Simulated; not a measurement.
`O[CH2][Al]([F])[Cl]` + H₂Se → `[F][Al]([Cl])[SeH]` + CH₃OH at 600 K and 1 bar (ligand exchange at the Al–C bond).

Program: an electronic-structure code. Geometries: PBE0-D4/def2-TZVP. ΔE: electronic, gas phase. CCSD(T)/CBS adds triple-zeta CCSD(T) − MP2 to the extrapolated MP2 energy (def2 sets, frozen cores). This one scheme is used for every species. For Se outer-core shells are correlated without core-valence functions, which leaves a few kJ/mol of doubt a bond. Scalar relativity is left out up to krypton. Each species was taken in one conformer, which may not be the lowest.

```tsv
species	CCSD(T)/CBS energy (Eh)	H − E (kJ/mol)	S (J/(mol·K))
`O[CH2][Al]([F])[Cl]`	-916.75521	175.8	438.1
H₂Se	-2401.89790	57.0	244.8
`[F][Al]([Cl])[SeH]`	-3203.08897	78.5	402.9
CH₃OH	-115.61712	163.6	277.3
```

H − E and S are ideal-gas, rigid-rotor, harmonic terms from PBE0-D4/def2-TZVP, for one conformer and one mirror image of each species. 1 Eh = 2625.50 kJ/mol, R = 8.31446 J/(mol·K).

Problem. By hand: ΔE, ΔH, ΔS and ΔG.

Solution. ΔE = (-3203.08897) + (-115.61712) − (-916.75521) − (-2401.89790) = -0.05298 Eh = -139.1 kJ/mol. Δ(H − E) = 78.5 + 163.6 − 175.8 − 57.0 = 9.3, so ΔH = -129.8 kJ/mol. ΔS = 402.9 + 277.3 − 438.1 − 244.8 = -2.7 J/(mol·K). ΔG = -129.8 − 600 × (-2.7)/1000 = -128.2 kJ/mol.

Problem. By hand: the equilibrium constant, and the temperature at which ΔG would vanish if ΔH and ΔS stayed fixed.

Solution. log₁₀ K = −ΔG/(RT ln 10) = 11.2. ΔG = 0 at ΔH/ΔS = 48074 K, far beyond where these terms or the molecules hold.

The number of gas molecules stays the same, so ΔS is small and ΔH decides. A doubt of 5 kJ/mol in ΔE shifts log₁₀ K by 0.4 here. Other conformers and mirror images would add mixing entropy, several J/(mol·K) or more a flexible species. Modes under 60 cm⁻¹, often nearly free rotors, make the harmonic entropy too high. These are equilibria of isolated gas molecules and say nothing of rates. Largest T1 diagnostic: 0.011 (customary marks: 0.02 for closed shells, 0.045 for open ones).

Wall-clock times of runs on species here (3 to 8 atoms): PBE0-D4/def2-TZVP relaxation (4 runs), 3.7 to 80 s each; PBE0-D4/def2-TZVP vibrational analysis (4 runs), 4.5 s to 2.9 min each. They ran on 2 threads of AMD EPYC 7R13 or Arm Neoverse V1 (where recorded). Some hosts were shared, so the times are rough. The program was a development build.
